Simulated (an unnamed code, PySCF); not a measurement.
Reaction 2 R1 → P1, each structure at its B3LYP-D3(BJ)/def2-TZVP stationary point, reached from a drawn start (curvature not checked).
R1: N2 (SMILES N#N), charge 0, multiplicity 1.
P1, N4 (SMILES N#N.N#N) (charge 0, multiplicity 1):
```xyz
4

N      0.0000     0.5454    -2.0558
N      0.0000    -0.5454    -2.0558
N      0.0000     0.0000     1.5104
N      0.0000     0.0000     2.6012
```

P less R. No zero-point or thermal terms. One arrangement of each flexible species, with no search for the lowest. No counterpoise correction.

Correlated levels freeze the cores. CBS: X⁻³ extrapolation of the correlation energy, Hartree–Fock from the larger set.

Programs: unnamed code (Gaussian orbitals); PySCF for the D3/D4 terms. Each number belongs to the level named beside it.

**Question.** Give the reaction energy at the level CCSD(T)/CBS(aug-cc-pVTZ, aug-cc-pVQZ).

**Answer.** -13 meV

**Question.** Give the reaction energy at the level B2PLYP/def2-TZVPPD.

**Answer.** -5 meV

**Question.** Predict the reaction energy from B3LYP-D4/def2-TZVPPD.

**Answer.** -11 meV

The unnamed code is an electronic-structure program.
